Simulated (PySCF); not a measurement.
CH7ClOSi3, SMILES O[C@H]1[SiH2][Si@@H](Cl)[SiH2]1.

The structure is a stationary point at PBE-D3(BJ)/def2-SVP. The structure was generated by enumeration; whether it is a known compound was not checked. Other conformers were not sampled.

Two levels are set side by side: TDA-PBE/def2-SVPD (PySCF) and TDA-B3LYP/def2-SVPD (PySCF). Vertical, same geometry. The lowest singlet is HOMO→LUMO 84 %, HOMO−1→LUMO 13 % with PBE and HOMO→LUMO 98 % with the other functional; states are paired by order. Differences are taken from unrounded values.

| quantity | TDA-B3LYP |
|---|---|
| lowest singlet excitation (eV) | 4.78 |
| lowest triplet excitation (TDA) (eV) | 4.23 |
| first bright state (f over 0.05) (eV) | 5.51 |
| its oscillator strength | 0.07 |

Question: What does TDA-PBE give, and how far is it from TDA-B3LYP? (Estimate from the structure and the level; the computed values follow.)

Answer: 
```csv
quantity,TDA-PBE,TDA-PBE minus TDA-B3LYP
lowest singlet excitation (eV),4.44,-0.34
lowest triplet excitation (TDA) (eV),3.91,-0.31
first bright state (f over 0.05) (eV),5.20,-0.32
its oscillator strength,0.06,-0.01
```

Functionals without exact exchange tend to place singlet excitations lower, as here. Differences between two approximate levels are no errors against the true value.

Rough cost on one machine, each run with all the roots and properties that it gave: TDA-B3LYP against TDA-PBE about 3 times.
